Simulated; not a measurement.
Trial structure: SnH3(NH2), start shape: square planar, trans H/H, H/N.

```xyz
7

Sn     0.0000     0.8510     0.0000
H      1.7950     0.8510     0.0000
H      0.0000     2.6460     0.0000
H     -1.7950     0.8510     0.0000
N      0.0000    -1.3663     0.0000
H      0.0000    -1.9164     0.8471
H      0.0000    -1.9164    -0.8471
```
Charge 0, spin multiplicity 1.

Problem. Describe the outcome of relaxing it with PBE-D3(BJ)/def2-TZVP with def2 ECPs, restricted.

Solution. After 7 energy evaluations the energy has fallen by 1.98 kcal/mol and the intended bonds are there, in a shape that is square planar, trans H/H, H/N. The end point (C2v): saddle of order 3, 1626i, 1340i, 643i cm⁻¹. The lowest imaginary mode moves mainly H7, H6, H2, H4. The symmetry of the start probably held the run here.
Pushed off the saddle, the structure relaxes by a further 28.4 kcal/mol and now the bonds are those of the previous point, in a shape that is four-coordinate with largest angles of 180° and 169°, trans H/H, H/N (now against before: N–Sn 2.06 against 2.11 Å; sorted bond angles differing by up to 9°; H–N–Sn–H torsions 0/180° against 90°). The end point (C2v): first-order saddle, 745i cm⁻¹. The lowest imaginary mode moves mainly H3, H2, H4.
Pushed off the saddle, the structure relaxes by a further 45.7 kcal/mol and now the bonds are those of the previous point, in a shape that is tetrahedral (now against before: H–Sn 1.72/1.73 against 1.77/1.80 Å; sorted bond angles differing by up to 66°). The end point (Cs): minimum.

Final distances Sn1–H2 1.717 Å, Sn1–H3 1.732 Å, Sn1–H4 1.717 Å, Sn1–N5 2.062 Å; angles at Sn1 105, 105, 110, 110, 112, 114°.

Bonds are judged by distance (1.2 times the sum of covalent radii, 1.32 for bridging hydrogen, 1.5 where pieces are held stiffly; atoms across a flat four-ring of two O, N, S or halogen bridges, and doubly bridged s-block atoms, are not joined).

The first relaxation and Hessian took roughly 30 core-seconds.
